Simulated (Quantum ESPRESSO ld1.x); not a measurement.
Species: Pa III. Configuration: [Rn] 5f2 6d1. Calculated with ld1.x of Quantum ESPRESSO 7.5: Dirac Kohn-Sham, PW91, spin-unpolarised, spherical densities, point nucleus; open shells are shared between the two j in proportion to 2j + 1.

Unscreened Slater integrals over Kohn-Sham orbitals (eV). Large and small components are both included. Empty in this configuration: 7s1/2.

\begin{tabular}{lr}
integral & value \\ \hline
F0(6d5/2,6d5/2) & 8.5923 \\
F2(6d5/2,6d5/2) & 4.5802 \\
F4(6d5/2,6d5/2) & 3.0561 \\
F0(6d5/2,6d3/2) & 8.7545 \\
F2(6d5/2,6d3/2) & 4.6604 \\
G2(6d5/2,6d3/2) & 4.6518 \\
G4(6d5/2,6d3/2) & 3.1050 \\
F0(6d5/2,5f7/2) & 10.340 \\
F2(6d5/2,5f7/2) & 3.7889 \\
F4(6d5/2,5f7/2) & 2.1292 \\
G1(6d5/2,5f7/2) & 2.7085 \\
G3(6d5/2,5f7/2) & 1.9307 \\
G5(6d5/2,5f7/2) & 1.4275 \\
F0(6d5/2,5f5/2) & 10.394 \\
F2(6d5/2,5f5/2) & 3.7250 \\
F4(6d5/2,5f5/2) & 2.0714 \\
G1(6d5/2,5f5/2) & 2.5492 \\
G3(6d5/2,5f5/2) & 1.8392 \\
G5(6d5/2,5f5/2) & 1.3655 \\
F0(6d5/2,7s1/2) & 7.4226 \\
G2(6d5/2,7s1/2) & 2.8756 \\
F0(6d3/2,6d3/2) & 8.9287 \\
F2(6d3/2,6d3/2) & 4.7592 \\
F0(6d3/2,5f7/2) & 10.669 \\
F2(6d3/2,5f7/2) & 4.0340 \\
G3(6d3/2,5f7/2) & 2.1292 \\
G5(6d3/2,5f7/2) & 1.5683 \\
F0(6d3/2,5f5/2) & 10.728 \\
F2(6d3/2,5f5/2) & 3.9719 \\
G1(6d3/2,5f5/2) & 2.8587 \\
G3(6d3/2,5f5/2) & 2.0353 \\
F0(6d3/2,7s1/2) & 7.5106 \\
G2(6d3/2,7s1/2) & 2.7096 \\
F0(5f7/2,5f7/2) & 15.926 \\
F2(5f7/2,5f7/2) & 7.7190 \\
F4(5f7/2,5f7/2) & 4.9558 \\
F6(5f7/2,5f7/2) & 3.6062 \\
F0(5f7/2,5f5/2) & 16.144 \\
F2(5f7/2,5f5/2) & 7.8327 \\
F4(5f7/2,5f5/2) & 5.0320 \\
G2(5f7/2,5f5/2) & 7.8255 \\
G4(5f7/2,5f5/2) & 5.0283 \\
G6(5f7/2,5f5/2) & 3.6604 \\
F0(5f7/2,7s1/2) & 8.3499 \\
G3(5f7/2,7s1/2) & 0.77695 \\
F0(5f5/2,5f5/2) & 16.370 \\
F2(5f5/2,5f5/2) & 7.9561 \\
F4(5f5/2,5f5/2) & 5.1159 \\
F0(5f5/2,7s1/2) & 8.3796 \\
G3(5f5/2,7s1/2) & 0.73301 \\
F0(7s1/2,7s1/2) & 6.7657 \\
\end{tabular}

Cost: the calculation behind this took 0.93 s on one thread (processor not recorded).
